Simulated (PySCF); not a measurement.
Fill in the blanks.

Species: C7H8SSi.
Cartesian coordinates in Å at the GFN2-xTB level; atoms count from 1:
```
atom  x, y, z in Å
C1     2.7101    1.6724    1.7286
C2     2.4268    1.0040    0.7703
Si3    1.9646   -0.0314   -0.6934
C4     0.3257   -0.8858   -0.2728
C5     0.3752   -2.2260    0.1556
C6     0.4581   -3.3695    0.5180
C7    -0.8694   -0.2820   -0.3510
S8    -1.1117    1.3734   -0.8512
C9    -2.9286    1.4496   -0.7789
H10    2.9632    2.2593    2.5649
H11    1.7842    0.8360   -1.8617
H12    2.9882   -1.0598   -0.9062
H13    0.5200   -4.3674    0.8348
H14   -1.7873   -0.7963   -0.0993
H15   -3.2621    1.2675    0.2389
H16   -3.3516    0.7174   -1.4610
H17   -3.2123    2.4506   -1.0871
```

```tsv
property	level	value
point group of the GFN2-xTB geometry	GFN2-xTB	?
rotational constants A, B, C of the GFN2-xTB geometry	GFN2-xTB	?
dipole moment	PBE0/pcSseg-1	?
HOMO energy	PBE0/pcSseg-1	-6.18 eV
LUMO energy	PBE0/pcSseg-1	-1.14 eV
13C chemical shifts (computed TMS as zero) by class	GIAO PBE0/pcSseg-1	?
1H chemical shifts (computed TMS as zero) by class	GIAO PBE0/pcSseg-1	7.34 (H14), 4.75 (H11/H12), 2.83 (H13), 2.41 (H15/H16/H17), 1.88 (H10) ppm
isotropic shieldings of nuclei other than C and H, by class	GIAO PBE0/pcSseg-1	?
```

The electronic properties come from PySCF, for the isolated species, density fitting. NMR classes are plain means over equivalent atoms (diastereotopic ones count apart unless rotation or inversion swaps them), as if these changed places fast; in this geometry the members of some classes differ.

Task: Give the rotational constants A, B, C of the GFN2-xTB geometry.

Result: 1.234, 0.847, 0.577 GHz.

Task: What are the 13C chemical shifts (computed TMS as zero) by class?

Result: 169.7 (C7), 112.4 (C4), 103.9 (C1), 89.4 (C5), 87.4 (C6), 85.0 (C2), 22.4 (C9) ppm.

Task: Give the dipole moment.

Result: 2.48 D.

Task: What is the point group of the GFN2-xTB geometry?

Result: C1.

Task: The isotropic shieldings of nuclei other than C and H, by class?

Result: 422 (Si3), 458 (S8) ppm.

The rotational constants make it an asymmetric top with κ = (2B − A − C)/(A − C) = -0.18, nearer the prolate limit (−1). With B = h/(8π²I), that is 505.379 GHz u Å² over I, the principal moments of inertia are 409.5, 597.0 and 875.6 u Å² (most abundant isotopes). The dipole equals about 8.3 × 10⁻³⁰ C·m (1 D = 3.33564 × 10⁻³⁰ C·m).

One conformer stands for the species.

Cost: the PBE0/pcSseg-1 NMR shielding run behind this (17 atoms in its input) took 49 s of wall time on one thread of Arm Neoverse V2, with a peak memory of 0.93 GiB. The host was shared with other jobs.
